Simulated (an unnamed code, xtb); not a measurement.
One start relaxed at several levels (xtb for GFN2-xTB, else the unnamed code in def2-TZVP; correlated levels with the program's default frozen cores; the unnamed code runs restricted): H4S2Si2, drawn as [SiH][SiH2]SS.

```xyz
8

Si    -0.5038    -0.8176     0.3372
S     -1.4228     0.9700    -0.4222
S     -0.2165     0.9616    -2.1764
Si     1.5829    -0.3756     1.0048
H     -1.2785    -1.3057     1.4877
H     -0.4856    -1.8534    -0.7067
H      0.7740     1.7514    -1.5632
H      1.5502     0.6692     2.0387
```
Charge 0, spin multiplicity 1.

MP2 started from a stationary point reached with PBE0/def2-TZVP. Bonds are judged by distance (1.2 times the sum of covalent radii, 1.32 for bridging hydrogen, 1.5 where pieces are held stiffly; atoms across a flat four-ring of two O, N, S or halogen bridges, and doubly bridged s-block atoms, are not joined).

| level | first stationary point | lowering from it (kcal/mol) | final structure | point group | Si–Si bonds (Å) | S–S bonds (Å) | S–Si bonds (Å) | lowest mode (cm⁻¹) | rough cost (core-s, shared machine) |
|---|---|---|---|---|---|---|---|---|---|
| GFN2-xTB | minimum | 0.0 | same bonds | C1 | 2.264 | 2.043 | 2.249 | 26 | - |
| PBE | minimum | 0.0 | formed S–Si (bonds: 1 H–S, 3 H–Si, 1 Si–Si, 1 S–S, 2 S–Si) | C1 | 2.392 | 2.091 | 2.225 to 2.430 | 76 | 400 |
| PBE0 | minimum | 0.0 | formed S–Si (bonds: 1 H–S, 3 H–Si, 1 Si–Si, 1 S–S, 2 S–Si) | C1 | 2.379 | 2.067 | 2.208 to 2.420 | 75 | 700 |
| MP2 | minimum | 0.0 | ___ | C1 | 2.379 | ___ | ___ | 84 | 1000 (from a pre-relaxed start) |

Q: Estimate the withheld MP2 entries.

A: 
- MP2, final structure: [SiH-]1[SiH2]S[SH+]1
- MP2, S–S bonds (Å): 2.075
- MP2, S–Si bonds (Å): 2.213 to 2.423

GFN2-xTB: Another start of this set ends 73.5 kcal/mol lower at this level ([SiH2]1S[SiH2]S1; D2h).
PBE: Another start of this set ends 78.2 kcal/mol lower at this level (bonds 4 H–Si, 4 S–Si; D2h).
PBE0: Another start of this set ends 84.1 kcal/mol lower at this level (bonds 4 H–Si, 4 S–Si; D2h).
MP2: Another start of this set ends 92.7 kcal/mol lower at this level (bonds 4 H–Si, 4 S–Si; D2h).
